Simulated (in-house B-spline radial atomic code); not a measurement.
Settings and results of a run for Am⁵³⁺. Level of theory: Dirac-Hartree-Fock, average of the jj configuration, Fermi nucleus of rms radius 5.9048 fm; calculated with a B-spline radial code for spherical atoms.

In the input, a minus or plus after the letter marks the j = l - 1/2 or j = l + 1/2 subshell.

Command:
```bash
python run_scf.py task.json out
```
Settings (nuclear radius in fm, mass in u):
```
Z                95
configuration    1s2 2s2 2p6 3s2 3p6 3d10 4s2 4p6 4d-4 4d+2
hamiltonian      dirac
method           hf
spin_polarised   False
nucleus          fermi
rms_radius       5.9048
atomic_mass      243.06138
speed_of_light   137.035999084
```

Output (hartree, bohr):
```
 radial grid: 56 intervals, B-splines of order 8, outer radius 1.9367 bohr

 iter        energy (Eh)    residual
    1      -28267.796217    1.29e+01
    2      -28422.835117    1.68e+00
    3      -28425.745901    7.11e-01
    4      -28426.276092    3.02e-01
    5      -28426.391312    4.44e-02
    6      -28426.393902    3.03e-04
    7      -28426.393902    9.24e-06
    8      -28426.393902    7.21e-08

 total energy                    -28426.39390
 kinetic                           35845.9562
 electron-nucleus                 -69577.1233
 electron-electron                  5304.7732

 first-order corrections (not in the total)
   Gaunt                            46.0270
   retardation                      -4.7499
   frequency dependence             -1.1780
   self-energy                      38.9865
   Uehling                         -10.2135
   Wichmann-Kroll                    0.5639
   recoil                            0.0377

 orbital      occ     eigenvalue          <r>       <r^2>       <1/r>     <1/r^2>       <r^4>       r_max    small
 1s1/2      2.000     -4728.6764    0.0130158 0.000239042     129.762       47165 1.65238e-07    0.007665  1.37e-01
 2s1/2      2.000      -983.4625     0.053752  0.00349658     33.0702     7718.41 2.19805e-05     0.04619  3.26e-02
 2p1/2      2.000      -952.1719    0.0433821   0.0023969     33.0012     2491.95 1.24964e-05     0.03271  3.27e-02
 2p3/2      4.000      -786.5630    0.0539638  0.00355082     23.6544     769.392 2.48222e-05     0.04199  2.73e-02
 3s1/2      2.000      -326.8590     0.138729   0.0221664     12.1348     1870.45 0.000742708        0.13  1.15e-02
 3p1/2      2.000      -312.8627     0.130079   0.0198407     12.0294     628.152 0.000624981      0.1201  1.14e-02
 3p3/2      4.000      -273.0480      0.14805   0.0254638     9.57783     199.086  0.00100511       0.138  9.92e-03
 3d3/2      4.000      -251.6495      0.12739   0.0189652     9.43912     112.093 0.000621878      0.1058  9.73e-03
 3d5/2      6.000      -243.5069     0.132883   0.0205101     8.94618     98.2057 0.000715922      0.1107  9.33e-03
 4s1/2      2.000      -148.3513     0.283003   0.0903155     5.61806     594.342   0.0113793      0.2782  4.88e-03
 4p1/2      2.000      -142.1709     0.278431   0.0881108     5.53396     200.692   0.0110311      0.2728  4.80e-03
 4p3/2      4.000      -128.8043     0.305582    0.105807     4.70184     66.6276   0.0157462      0.3015  4.31e-03
 4d3/2      4.000      -119.4083     0.293197   0.0984728     4.57273      37.162   0.0141756      0.2848  4.13e-03
 4d5/2      2.000      -116.7890     0.300602     0.10336     4.41207     33.1215   0.0155605      0.2927  4.02e-03
```


For the Dirac Hamiltonian the kinetic term is c α·p + (β - 1)c².

The run behind this took 0.37 s of wall time on one thread (processor not recorded).
